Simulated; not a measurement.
The iodine ion I1.25+, 51.75 electrons, occupied as [Kr] 4d10 5s2 5p(up 2.75, down 1) (fractional occupations, a model configuration). All-electron calculation, scalar-relativistic Kohn-Sham, LDA (Slater exchange, Perdew-Wang correlation), spin-polarised, spherical densities, point nucleus. Program: a radial shooting solver on a logarithmic mesh with Libxc functionals.

Unscreened Slater integrals over Kohn-Sham orbitals (hartree). They are taken over the spin-up orbitals.

| integral | value |
|---|---|
| F0(5p,5p) | 0.39572 |
| F2(5p,5p) | 0.21281 |
| F0(5p,5s) | 0.42813 |
| G1(5p,5s) | 0.28223 |
| F0(5p,4d) | 0.49686 |
| F2(5p,4d) | 0.13580 |
| G1(5p,4d) | 0.042474 |
| G3(5p,4d) | 0.039260 |
| F0(5s,5s) | 0.47266 |
| F0(5s,4d) | 0.57867 |
| G2(5s,4d) | 0.071423 |
| F0(4d,4d) | 0.97934 |
| F2(4d,4d) | 0.49448 |
| F4(4d,4d) | 0.32775 |

Derived for the open shells (J is the average intra-shell exchange parameter used in DFT+U). 5p: J = F2/5 = 0.04256 hartree.

The calculation behind this took 0.29 s on one thread (processor not recorded).
